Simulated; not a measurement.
Ideal-gas functions of CH3F2NOSi, SMILES `O[SiH]1NC1(F)F` at 298.15 K and 1 bar, from a frequency run at PBE0-D4/def2-TZVP.

Molar mass 111.12 g/mol, point group C1 (symmetry number 1), electronic degeneracy 1, moments of inertia 88.505, 245.541, 279.61 u Å². Harmonic wavenumbers (cm⁻¹, unscaled): 103, 183, 295, 370, 373, 425, 515, 521, 656, 699, 754, 803, 895, 958, 1038, 1073, 1210, 1299, 2297, 3605, 3901.

Use S(trans) = R[1.5 ln M + 2.5 ln T − 1.1517]; rotational temperatures θ = 24.2544 K / I; S(rot) = R[ln(√π/σ · √(T³/θAθBθC)) + 1.5]; for each mode x = 1.438777 ν̃/T, S = R[x/(eˣ − 1) − ln(1 − e⁻ˣ)] and H = RT x/(eˣ − 1); 1 cm⁻¹ = 0.0119627 kJ/mol; R = 8.31446 J/(mol·K).

Problem. By hand: the entropy, in J/(mol·K).

Solution. Translation 167.6. Rotation: θ = 0.274, 0.0988, 0.0867 K, giving 113.5. Vibration, mode by mode: 14.21, 9.61, 6.05, 4.52, 4.47, 3.66, 2.60, 2.54, 1.52, 1.29, 1.04, 0.86, 0.60, 0.46, 0.34, 0.29, 0.17, 0.11, 0.00, 0.00, 0.00, in all 54.3. Electronic 0.0. Sum 335.4 J/(mol·K).

Problem. By hand: H − E and G − E in kJ/mol, counted from the electronic energy.

Solution. Zero-point energy ½ × 21973 × 0.0119627 = 131.4; thermal vibration 9.8; translation, rotation and pV give 4 RT = 9.9. H − E = 151.1 kJ/mol, and G − E = 151.1 − 298.15 × 335.4/1000 = 51.1 kJ/mol.

Vibration gives 16 % of the entropy, 14.2 J/(mol·K) of it from the mode under 150 cm⁻¹: soft modes count most, and the harmonic formula is weakest for them. The sum counts one conformer and one mirror image; others add a mixing term.

Wall times of runs on this molecule (9 atoms): PBE0-D4/def2-TZVP relaxation, 34 s; PBE0-D4/def2-TZVP vibrational analysis, 1.8 min. They ran on 4 threads of Arm Neoverse V2. The hosts were shared, and the program was a development build.
